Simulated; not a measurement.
Values are calculated unless marked as measured or tabulated.
Task: Ionisation of neutral neptunium, [Rn] 5f4 6d1 7s2, to Np+, [Rn] 5f4 6d1 7s1, under several functionals. Non-relativistic Kohn-Sham, spin-polarised, spherical densities, point nucleus; open shells are filled with parallel spins first (spin-orbit coupling, left out, can overturn this in heavy ions); a radial shooting solver on a logarithmic mesh with Libxc functionals. Known Delta-SCF values: HCTH/407 5.770 eV; SOGGA 5.061 eV; LDA (Slater exchange, VWN5 correlation) 5.424 eV. What does revPBE give, and what is its highest occupied eigenvalue?

Result: 5.121 eV by Delta-SCF; the 7s eigenvalue is -3.200 eV. NIST: 6.266 eV (measured).

Beside tabulated values, note that relativity, absent from the non-relativistic runs, is large for the heavy elements.

Time and hardware: 12 timed runs behind this needed 0.28 to 0.41 s of wall time each (median 0.3 s), on one thread of Intel Xeon Platinum 8488C. The hosts were shared, so the times are rough.
